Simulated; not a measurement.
One change: `CB(F)[SiH2][AlH2]` becomes `C[Se]B(C)F`.

PBE0-D4/def2-TZVP geometries, multiplicity 1. Each molecule was computed in one conformer, which needn't be the lowest.

Scalar relativity is left out up to krypton. Spin–orbit coupling is left out; it splits and shifts lone-pair levels of the heavy atoms by tenths of an eV.

```json
{"property": "HOMO energy (ωB97M-V/def2-TZVPP) / eV", "`CB(F)[SiH2][AlH2]`": "-9.22"}
{"property": "LUMO energy (B3LYP/def2-TZVPP) / eV", "`CB(F)[SiH2][AlH2]`": "-2.37"}
{"property": "size of the dipole moment (ωB97M-V/def2-TZVPP) / D", "`CB(F)[SiH2][AlH2]`": "1.09"}
{"property": "HOMO–LUMO gap (PBE0/def2-TZVPP) / eV", "`CB(F)[SiH2][AlH2]`": "5.06"}
{"property": "size of the dipole moment (PBE/def2-TZVPP) / D", "`CB(F)[SiH2][AlH2]`": "1.09"}
{"property": "HOMO energy (PBE/def2-TZVPP) / eV", "`CB(F)[SiH2][AlH2]`": "-6.18"}
```

Give the same properties after the change, and the shifts. (Best estimate.)

The calculation gave: 
```json
{"property": "HOMO energy (ωB97M-V/def2-TZVPP) / eV", "`C[Se]B(C)F`": "-9.12", "shift": "0.10"}
{"property": "LUMO energy (B3LYP/def2-TZVPP) / eV", "`C[Se]B(C)F`": "-0.43", "shift": "1.94"}
{"property": "size of the dipole moment (ωB97M-V/def2-TZVPP) / D", "`C[Se]B(C)F`": "2.51", "shift": "1.42"}
{"property": "HOMO–LUMO gap (PBE0/def2-TZVPP) / eV", "`C[Se]B(C)F`": "6.76", "shift": "1.70"}
{"property": "size of the dipole moment (PBE/def2-TZVPP) / D", "`C[Se]B(C)F`": "2.44", "shift": "1.35"}
{"property": "HOMO energy (PBE/def2-TZVPP) / eV", "`C[Se]B(C)F`": "-5.87", "shift": "0.31"}
```

With PBE0 the HOMO rises by 0.27 eV and the LUMO rises by 1.97 eV, so the gap widens by about 1.70 eV. PBE moves the HOMO by 0.31 eV and ωB97M-V by 0.10 eV. Dipoles are sizes alone; their direction can turn.

B3LYP here is the variant with VWN-RPA as its local correlation; programs differ in this.

Positive LUMOs are unbound, so they and the gaps depend on the basis.

Wall-clock times of runs on species here (11 to 12 atoms): PBE0-D4/def2-TZVPP single point (2 runs), 2.8 to 6 s each; wB97M-V/def2-TZVPP single point (2 runs), 11 to 22 s each; B97M-V/def2-TZVPP single point, 18 s; PBE0-D4/def2-TZVP relaxation (2 runs), 46 s to 2 min each; PBE0-D4/def2-TZVP vibrational analysis, 5.4 min. They ran on 4 threads of Arm Neoverse V2 (where recorded). Some hosts were shared, and the program was a development build.
